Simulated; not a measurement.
Abstraction of Cl: GeH(GeH3)Cl2 + C2H3Sn → GeH(GeH3)Cl + C2H3ClSn

Species: GeH(GeH3)Cl2, singlet; C2H3Sn `C#[C][SnH2]`, doublet; GeH(GeH3)Cl, doublet; C2H3ClSn `C#[C][SnH2][Cl]`, singlet. A radical takes Cl: the energy is the difference in strength between the Ge–Cl bond broken and the Sn–Cl bond made.

Shapes, held fixed at every level: PBE0-D4/def2-TZVP. Programs: an electronic-structure code. Electronic energies: no zero-point or thermal term.

```
                level                   kind  ΔE (kJ/mol)  less CCSD(T)/def2-TZVPP
         MP2/def2-SVP    perturbation theory        +11.6                     -3.5
        HF/def2-TZVPP           Hartree–Fock         +6.0                     -9.1
    PBE-D4/def2-TZVPP                    GGA        +11.8                     -3.3
r2SCAN0-D4/def2-TZVPP          global hybrid        +12.7                     -2.4
    B2PLYP/def2-TZVPP          double hybrid        +10.5                     -4.6
        CCSD/def2-SVP  coupled cluster or CI        +15.1                      0.0
   CCSD(T)/def2-TZVPP  coupled cluster or CI        +15.1                      0.0
```

The highest level, CCSD(T)/def2-TZVPP, gives ΔE = +15.1 kJ/mol; the levels span +6.0 to +15.1. The column of differences is taken from that level and isn't an error. No measured value is set beside it here. Open shells run unrestricted. For atoms past krypton def2 sets carry core potentials with scalar relativity. Relativity is left out for Ge. Outer-core shells of Ge, Sn are correlated in most correlated rows, in sets that cover them unevenly.

Cost: 23 timed runs behind this (inputs of 6 to 8 atoms) took 1.8 s to 5.5 min of wall time each (median 7.5 s), on 2 to 4 threads of Arm Neoverse V1 or Intel Xeon Platinum 8488C (where recorded), plus one NVIDIA H100 GPU for one of the runs. Some hosts and some GPUs were shared, so the times are rough. The program was a development build.
